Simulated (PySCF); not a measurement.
**AlGaH2Cl4O2**

The system: AlGaH2Cl4O2, a molecule drawn as a unit of a network glass or zeolite (built as: Al Ga, Cl ends, O bridges); neutral, singlet. The structure was relaxed in the gas phase by PBE0-D3(BJ)/def2-SVP. No frequency run checks that it is a minimum.

SMILES: [Cl][Al-]1([Cl])[OH+][Ga-]([Cl])([Cl])[OH+]1

```
atom   x (Å)   y (Å)   z (Å)
 Cl1  -0.330   0.524   3.016
 Al2  -0.268   0.996   0.971
 Cl3  -0.625   2.991   0.421
  O4  -1.172  -0.207  -0.073
 Ga5   0.288  -1.039  -1.012
 Cl6   0.635  -3.052  -0.398
 Cl7   0.343  -0.502  -3.075
  O8   1.168   0.252   0.113
  H9  -2.109  -0.404  -0.152
 H10   2.112   0.415   0.191
```

Shieldings: GIAO PBE0/pcSseg-1. Shifts are against computed references at the same level: H TMS (σ 31.27 ppm). Core levels by delta-SCF with SCAN, pcX-2 on the ionised atom and pcseg-1 elsewhere, spin-free X2C (2p3/2 is the spin-free 2p value less a third of a first-order spin-orbit splitting); from the vacuum level, for chosen atoms.

Q: Give the NMR and core-level values of the distinct atoms.

A: 
```json
{"atoms": "Cl1 Cl3", "bonded to": "1 Al", "σ (ppm)": "969.5", "δ (ppm)": "-", "core level (eV)": "2p3/2 205.83"}
{"atoms": "Al2", "bonded to": "2 Cl + 2 O", "σ (ppm)": "472.5", "δ (ppm)": "-", "core level (eV)": "2p3/2 82.24"}
{"atoms": "O4 O8", "bonded to": "1 Al + 1 Ga + 1 H", "σ (ppm)": "277.9", "δ (ppm)": "-", "core level (eV)": "1s 540.34"}
{"atoms": "Ga5", "bonded to": "2 Cl + 2 O", "σ (ppm)": "1518.9", "δ (ppm)": "-", "core level (eV)": "-"}
{"atoms": "Cl6 Cl7", "bonded to": "1 Ga", "σ (ppm)": "940.5", "δ (ppm)": "-", "core level (eV)": "2p3/2 206.12"}
{"atoms": "H9 H10", "bonded to": "1 O", "σ (ppm)": "28.76", "δ (ppm)": "2.51", "core level (eV)": "-"}
```

Values are those of this one static structure; atoms that internal rotation interchanges would show their mean in an NMR spectrum.

Q: By CAM-B3LYP/def2-SVPD (TDDFT singlets, Tamm-Dancoff triplets, ionisation by delta-SCF), where does absorption start, and what does vertical ionisation take?

A: The lowest singlet lies at 6.71 eV (f 0.023), the strongest of the first 6 at 7.08 eV (f 0.091), the lowest triplet at 6.29 eV; vertical ionisation takes 11.40 eV.

Shieldings and excitations lack spin-orbit coupling, which matters at and next to atoms heavier than Zn.

Cost: 3 timed runs behind this (inputs of 10 atoms) needed 39 s to 7.4 min of wall time each, on one thread of Arm Neoverse V1. For example: PBE0/pcSseg-1 NMR shielding, 39 s; TDDFT CAM-B3LYP/def2-SVPD, 7.4 min. Each time covers all that its run computed. The hosts were shared with other jobs.
